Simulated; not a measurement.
Dispersion coefficients C6 (hartree bohr^6) between ground-configuration atoms and ions, from the Casimir-Polder integral (3/pi) of alpha_A(iw) alpha_B(iw). Calculated with a radial shooting solver on a logarithmic mesh with Libxc functionals: scalar-relativistic Kohn-Sham, LDA (Slater exchange, VWN5 correlation), spin-polarised, spherical densities, finite nucleus; open shells are filled with parallel spins first (spin-orbit coupling, left out, can overturn this in heavy ions); Fermi nuclear charge, rms radius of each element as measured or else 0.836 A^(1/3) + 0.57 fm. Response by self-consistent Sternheimer equations with the Hartree and adiabatic LDA kernel, the relativistic mass of each level held fixed and spin-orbit coupling left out. For heavy and open-shell atoms this level of theory can miss by tens of per cent.

C6       Os      H   Tl2+    Th+    Yb+
Os    576.2
H     74.82  9.822
Tl2+  193.2  25.00  76.11
Th+   812.0  105.0  261.4   1158
Yb+   476.4  61.01  151.9  684.1  407.8

Static polarisabilities (bohr^3): Os ([Xe] 4f14 5d6 6s2) 51.38, H (1s1) 6.061, Tl2+ ([Xe] 4f14 5d10 6s1) 11.73, Th+ ([Rn] 6d1 7s2) 81.90, Yb+ ([Xe] 4f14 6s1) 53.98. The combination rule 2 Ca Cb / ((alpha_b/alpha_a) Ca + (alpha_a/alpha_b) Cb) gives 188.7 for Tl2+-Os, against 193.2 from the integral.

Run times: 5 timed runs behind this took 0.06 to 2.6 s of wall time each (median 1.9 s), on one thread (processor not recorded).
